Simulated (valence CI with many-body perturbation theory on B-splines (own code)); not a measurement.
Fl32+: key properties

Calculated by valence CI with perturbative core correlation (CI+MBPT): four valence electrons over a frozen Dirac-Fock core [Xe] 4f14 5d10, a basis of 7 s, 7 p, 7 d, 7 f, 4 g, 2 h functions for each j, with the one-electron correlation potential Σ1 (screened to all orders), the two-electron term Σ2, the three-electron term Σ3, Breit, model QED; selected single and double excitations, second order for the rest, scaled by the run's own slope (own B-spline code, finite nucleus).

The last digits are not significant, and no measured levels were compared; by estimate large intervals hold to a few tenths of a per cent, small ones and those within an open d or f shell to about a per cent. The start configuration was taken from a lighter ion of the sequence.

Levels are named by their leading jj configuration (3d3/2^4 stands for four electrons in 3d with j = 3/2), which in mixed levels can hold well under half, so a name can repeat and another be missing.

Rates and lifetimes use the calculated energies. Strong lines usually hold to 10 to 20 %, long lifetimes can be off by a factor of two.

(1) What is the ground level?

(2) Name the longest-lived excited levels whose lifetime is computed, and their main decay.

(3) What is the ionisation energy?

(4) Where does the other parity begin?

(5) How well does LS coupling describe the low levels?

Answers

(1) (5f5/2^4) J=4, composition 41 % 5f4 5I + 38 % 5f4 3H + 8 % 5f4 1G, g = 0.769.

(2) (5f5/2^4) J=2 at 21155 cm⁻¹ lives 110 s, mostly by E2 to (5f5/2^4) J=4; (5f5/2^3 5f7/2) J=8 at 91397 cm⁻¹ lives 4.38 s, mostly by M1 to (5f5/2^3 5f7/2) J=7; (5f5/2^3 5f7/2) J=7 at 88375 cm⁻¹ lives 733 ms, mostly by M1 to (5f5/2^3 5f7/2) J=6.

(3) 931.46 eV.

(4) At (5f5/2^3 6s) J=4, 104700 cm⁻¹.

(5) Among the lowest 20 levels the leading LS term, summed over configurations, holds 42 % on average. For single configurations the figures are 42 % in LS and 95 % in jj coupling. Terms mix most in the J = 5 level at 105870 cm⁻¹, where the leading one holds 24 %.

The run behind this needed 2.9 min of wall time on one thread of Intel Xeon at 2.3 GHz. The host was shared with other jobs, which can slow a run.
